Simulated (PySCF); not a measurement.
Unknown compound

An unknown has the formula C₅H₁₀N₂OSi. Its calculated NMR data are:

¹H NMR (400 MHz, computed): δ 8.34 (s, 1H), 0.43 (s, 9H).

¹³C{¹H} NMR (computed): δ 175.3 (C), 159.7 (CH), -0.7 (CH3, 3C).

Computational details: GFN2-xTB structure, σ from GIAO-PBE0/pcSseg-1, in PySCF (one averaged value for each set of equivalent atoms, no solvent model, a single conformation, relativity neglected).

Chemical shifts δ = σref − σ; ¹H (σref 31.72) and ¹³C (σref 186.93) against TMS, all at this level.

Q: Deduce the structure.

A: 
The formula gives 3 degrees of unsaturation (1 ring in the answer). 3 carbon signals for 5 carbons: some carbons are equivalent by symmetry or fast rotation. Carbon types of the structure: 1 × C, 1 × CH, 3 × CH3, which accounts for all hydrogens. δC 175.3: substituted aromatic carbon next to the ring oxygen. δC 159.7: aromatic CH between two ring heteroatoms. δC -0.7: methyl carbon bonded to Si; an electropositive neighbour leaves it electron-rich and shielded. δH 8.34: hydrogen on an aromatic CH between two ring heteroatoms; ring-current deshielding. δH 0.43: hydrogen on a methyl carbon bonded to Si; an electropositive neighbour shields it, as in TMS itself.

The compound is SMILES C[Si](C)(C)c1nnco1.

This is the structure that produced the data.

Shifts are as computed. Against solution values, carbons near 30 ppm lie about +3 ppm off and those near 130 ppm about +5 ppm. Of 1211 compounds with measured shifts, 218 miss one by over three times the rms of a fit or turn the order of signals round; such compounds aren't used in these exercises. No couplings were computed; multiplicities are counted from neighbouring protons, with m where these are inequivalent, close in shift, in a saturated or five-membered ring or joined by F or P, and br s for small geminal =CH2 splittings.

Cost: the PBE0/pcSseg-1 NMR shielding run behind this (19 atoms in its input) took 96 s of wall time on one thread (processor not recorded).
